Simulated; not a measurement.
```yaml
crystal:
  periodic: [false, false, false]
  atoms:
    - {symbol: Bi, position_ang: [-1.419947, 0.707628, 0.038895]}
    - {symbol: Bi, position_ang: [1.188820, -1.042407, 0.140971]}
    - {symbol: Te, position_ang: [1.172132, 1.693682, -0.910064]}
    - {symbol: Te, position_ang: [0.801888, -2.803265, -1.949028]}
    - {symbol: Te, position_ang: [-1.742893, 1.444361, 2.679227]}
basis:
  gaussian: {orbitals: def2-TZVPD, initial_orbitals: start.molden}
total_charge: -1
magnetization: {spin_polarized: true, initial_magnetization: 1}
hamiltonian: {xc: {name: wB97X-V}}
scf: {omitted_lower_state_checks: [starts]}
output: {orbitals: {seedname: orbitals}}
```

The file start.molden holds the orbitals of an earlier run on this structure, at another level or in another basis.

```sh
$ dft run in.yaml --threads 4 --pin off --events-out ev --progress --plain --max-ram 4787MiB
```

Does this run fit into the memory that it is given?

No. It has 289 basis functions, and the program plans for 7 GiB where 5 GiB are given.

Timing: the wB97X-V/def2-TZVPD single point behind this (5 atoms in its input) lasted 5.5 s of wall time on 4 threads of Arm Neoverse V2. The host was shared, and the program was a development build.
